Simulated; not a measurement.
Reaction (cleavage of the Si–Al bond): `C[SiH](C)[AlH][Cl]` + `BN` → `BN[SiH](C)C` + `[AlH2][Cl]`

Program: an electronic-structure code. Geometries: PBE0-D4/def2-TZVP. ΔE: electronic, gas phase. CCSD(T)/CBS adds triple-zeta CCSD(T) − MP2 to the extrapolated MP2 energy (def2 sets, frozen cores). This one scheme is used for every species. DFT in def2-TZVPP. Each species was taken in one conformer, which may not be the lowest.

```json
{"level": "ωB97M-V", "ΔE (kJ/mol)": "-55.6"}
{"level": "SCS-MP2/def2-QZVPP", "ΔE (kJ/mol)": "-59.5"}
```

(1) What does CCSD(T)/CBS give? (Estimate.)

Largest T1 diagnostic among the species: 0.012.

## Answers

(1) The program gave: -51.2 kJ/mol. The listed levels differ from it by -4.4, -8.3 kJ/mol.

In def2-TZVPP, CCSD(T) changes the Hartree–Fock value by +12.8 kJ/mol (the triples alone add +1.9 kJ/mol) and MP2 changes it by +5.7 kJ/mol. From PBE to PBE0 (25 % exact exchange), in def2-TZVPP and without D4, ΔE moves by −7.2 kJ/mol. The D4 term adds −3.0 kJ/mol with B3LYP and −1.4 kJ/mol with PBE0; it sums over pairs of atoms, weighted by their polarisabilities, and B3LYP, whose exchange is more repulsive, gets the larger term.

B3LYP here is the variant with VWN-RPA as its local correlation; programs differ in this.

CCSD(T)/CBS has its own doubt, a few kJ/mol and more with outer-core shells, so smaller differences from it don't rank the levels.

Wall times of runs on species here (4 to 15 atoms): B97M-V/def2-TZVPP single point (3 runs), 1.6 to 9.5 s each; wB97M-V/def2-TZVPP single point (4 runs), 1.8 to 18 s each; PBE0-D4/def2-TZVP relaxation (4 runs), 1.8 to 96 s each; CCSD(T)/def2-TZVPP single point (4 runs), 0.85 s to 12 min each. They ran on 2 to 4 threads of Arm Neoverse V1 or Arm Neoverse V2 (where recorded). Some hosts were shared with other jobs. The program was a development build.
